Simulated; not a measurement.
Trial structure: H6NSi2 (intended: SMILES [SiH3][N][SiH3]), every atom displaced at random, sigma 0.10 A.

```xyz
9

Si     1.6033    -0.1366     0.2056
N     -0.0134    -0.0453    -0.1356
Si    -1.4834     0.1197    -0.0715
H      2.2578    -1.1447    -1.2695
H      2.5184     1.1392    -0.0512
H      1.8443    -0.8990     1.5110
H     -2.2983    -0.4021     1.0085
H     -2.3274    -0.1854    -1.3211
H     -2.1012     1.5542     0.1237
```
Charge 0, spin multiplicity 2.

What does the optimisation end at, by B3LYP (VWN5)/def2-TZVP, unrestricted as run?

After 26 energy evaluations the energy has fallen by 2.35 eV and the intended bonds are there. Against the start: Newly counted as bonds: Si1–H4 (1.90 → 1.49 Å). The end point: very flat minimum (lowest mode 8 cm⁻¹; its symmetry is not resolved).

Final geometry:
```xyz
9

Si     1.6166    -0.2142     0.0486
N      0.0583     0.2880    -0.4817
Si    -1.6133     0.2298    -0.0770
H      2.1872    -1.0587    -1.0315
H      2.4406     1.0110     0.2044
H      1.6508    -0.9792     1.3225
H     -1.9548    -0.5315     1.1531
H     -2.3228    -0.3807    -1.2293
H     -2.0625     1.6355     0.0907
```

At the end point <S²> = 0.75. Bonds are judged by distance (1.2 times the sum of covalent radii, 1.32 for bridging hydrogen, 1.5 where pieces are held stiffly; atoms across a flat four-ring of two O, N, S or halogen bridges, and doubly bridged s-block atoms, are not joined).
